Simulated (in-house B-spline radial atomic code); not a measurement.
A calculation on Db⁶⁶⁺: its settings, and results tabulated from the run. Level of theory: scalar-relativistic (X2C) PBEsol, spin-polarised, spherical fractional occupations, Fermi nucleus of rms radius 5.95995 fm; calculated with an all-electron radial atomic-structure program (B-spline basis).

Command:
```bash
python run_scf.py task.json out
```
Settings (nuclear radius in fm, mass in u):
```
Z                105
configuration    [Kr] 4d3
hamiltonian      x2c
method           pbesol
spin_polarised   True
nucleus          fermi
rms_radius       5.95995
atomic_mass      268.12567
speed_of_light   137.035999084
```

Output (hartree, bohr):
```
 radial grid: 55 intervals, B-splines of order 8, outer radius 1.5592 bohr

 iter        energy (Eh)    residual
    1      -35577.304530    1.73e+01
    2      -35764.069781    2.25e+00
    3      -35768.033525    9.51e-01
    4      -35768.742720    4.04e-01
    5      -35768.891050    6.27e-02
    6      -35768.895072    4.10e-04
    7      -35768.895072    2.25e-06
    8      -35768.895072    5.25e-08

 total energy                    -35768.89507
 kinetic                           49100.9536
 electron-nucleus                 -90505.0297
 Hartree                            6084.6410
 exchange-correlation               -449.4600

 orbital      occ     eigenvalue          <r>       <r^2>       <1/r>       r_max
 1s up      1.000     -6054.5075    0.0100335 0.000150295     193.694    0.005075
 1s down    1.000     -6054.5029    0.0100335 0.000150294     193.695    0.005075
 2s up      1.000     -1314.1183    0.0451384  0.00249425     47.6386     0.03854
 2s down    1.000     -1313.9128    0.0451352  0.00249395     47.6443     0.03853
 2p up      3.000     -1075.0220    0.0440641  0.00240572     29.8665     0.03362
 2p down    3.000     -1074.8366      0.04406  0.00240532     29.8696     0.03362
 3s up      1.000      -450.6646     0.118118   0.0161352     16.5064      0.1107
 3s down    1.000      -450.5449       0.1181   0.0161287     16.5064      0.1108
 3p up      3.000      -385.2353     0.124165   0.0180027     11.8611      0.1157
 3p down    3.000      -385.1039     0.124126   0.0179892     11.8632      0.1157
 3d up      5.000      -336.2738      0.11475   0.0153191     10.3943     0.09554
 3d down    5.000      -336.0855     0.114734   0.0153123     10.3942     0.09557
 4s up      1.000      -212.6111     0.238401     0.06429     7.52207      0.2361
 4s down    1.000      -212.0899     0.238388   0.0642908     7.52368      0.2361
 4p up      3.000      -188.7122     0.253945   0.0733496     5.88184      0.2525
 4p down    3.000      -188.1963     0.254023   0.0733998     5.87932      0.2525
 4d up      3.000      -169.3706     0.253953   0.0739589     5.27339      0.2498
```

Time taken, with all properties: 0.16 s on 1 thread of Arm Neoverse V2, on a shared host.

One-electron X2C: radii and densities carry no picture-change correction, so inner-shell <1/r> comes out high (for 1s by about 2 % at Z = 33, 5 % at 54, 10 % at 75, 30 % at 118) and <r> low.
